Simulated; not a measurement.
Q: Species: No+. Configuration: [Rn] 5f14 6f1 (not the ground configuration). All-electron calculation, scalar-relativistic Kohn-Sham, PBEsol, spin-polarised, spherical densities, point nucleus; open shells are filled with parallel spins first (spin-orbit coupling, left out, can overturn this in heavy ions). Program: a radial shooting solver on a logarithmic mesh with Libxc functionals. Some entries of the table are withheld. Estimate them.

orbital,occ.,eigenvalue (Ry),<r^2> (bohr^2),r(max) (bohr)
1s down,1,-11057.12,0.0001915,0.006598
1s up,1,-11057.12,0.0001915,0.006598
2s down,1,-2154.804,0.002824,0.04073
2s up,1,-2154.804,0.002824,0.04073
2p down,3,-1709.712,0.002707,0.03613
2p up,3,-1709.712,0.002707,0.03613
3s up,1,-561.5989,0.01818,0.1164
3s down,1,-561.5989,0.01818,0.1164
3p up,3,-441.0686,0.02052,0.1221
3p down,3,-441.0686,0.02052,0.1221
3d up,5,-354.1286,0.01727,0.1004
3d down,5,-354.1286,0.01727,0.1004
4s up,1,-151.6702,0.08217,0.2580
4s down,1,-151.6702,0.08217,0.2580
4p up,3,-112.5542,0.09946,0.2816
4p down,3,-112.5542,0.09946,0.2816
4d up,5,-79.42747,0.1074,0.2840
4d down,5,-79.42747,0.1074,0.2840
4f up,7,-46.34828,0.1006,0.2420
4f down,7,-46.34827,0.1006,0.2420
5s up,1,-35.68199,0.3315,0.5226
5s down,1,-35.68196,0.3315,0.5226
5p up,3,-23.06775,0.4332,0.5884
5p down,3,-23.06771,0.4332,0.5884
5d up,5,-11.61810,0.5828,(1)
5d down,5,-11.61806,0.5828,(2)
6s up,1,-5.57632,1.619,1.094
6s down,1,-5.57630,1.619,1.094
6p up,3,-2.74498,2.713,1.351
6p down,3,-2.74465,2.712,1.351
5f up,7,-1.28327,1.358,0.7853
5f down,7,-1.28317,1.357,0.7853
6f up,1,-0.18983,82.41,8.033

A: 
(1) 5d up r(max) (bohr): 0.6545
(2) 5d down r(max) (bohr): 0.6545

Timing: the calculation behind this took 0.48 s of wall time on one thread (processor not recorded).
